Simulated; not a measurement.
Question: Isoelectronic series with 15 electrons, all held in the configuration [Ne] 3s2 3p3, which need not be the ground one along the series. Method: scalar-relativistic Kohn-Sham, r2SCAN, spin-polarised, spherical densities, finite nucleus; open shells are filled with parallel spins first (spin-orbit coupling, left out, can overturn this in heavy ions); meta-GGA in the generalised Kohn-Sham scheme; Fermi nuclear charge, rms radius of each element as measured or else 0.836 A^(1/3) + 0.57 fm; computed with a radial shooting solver on a logarithmic mesh with Libxc functionals. Total energies (hartree) and orbital eigenvalues (Ry):

ion    E (hartree)      3p up    3s down      3s up    2p down
Pu79+  -21204.3507  -808.5099  -888.8187  -893.7469  -1930.684
Am80+  -21739.7206  -829.2868  -913.7317  -918.7281  -1978.947
Cm81+  -22285.4294  -850.3684  -939.1819  -944.2469  -2027.901
Cf83+  -23405.6143  -893.4580  -991.6253  -996.8279  -2127.911
Es84+  -23981.2011  -915.4697  -1018.671  -1023.943  -2178.975
Fm85+  -24567.1509  -937.7962  -1046.275  -1051.616  -2230.752
Md86+  -25164.2071  -960.4394  -1074.472  -1079.882  -2283.247
No87+  -25772.4035  -983.4018  -1103.268  -1108.748  -2336.466
Lr88+  -26391.5168  -1006.687  -1132.660  -1138.209  -2390.415
Rf89+  -27022.7986  -1030.295  -1162.706  -1168.325  -2445.096
Db90+  -27666.0995  -1054.231  -1193.406  -1199.094  -2500.517
Sg91+  -28321.7448  -1078.496  -1224.779  -1230.537  -2556.684
Bh92+  -28990.0766  -1103.093  -1256.848  -1262.674  -2613.601
Hs93+  -29671.7218  -1128.025  -1289.645  -1295.540  -2671.275

Estimate the row of Bk82+.

Answer: E (hartree) -22840.5520; 3p up -871.7582; 3s down -965.1381; 3s up -970.2719; 2p down -2077.554.

Time and hardware: 15 timed runs behind this needed 0.14 to 5.5 s of wall time each (median 0.15 s), on one thread of Arm Neoverse N1. The hosts were shared, so the times are rough.
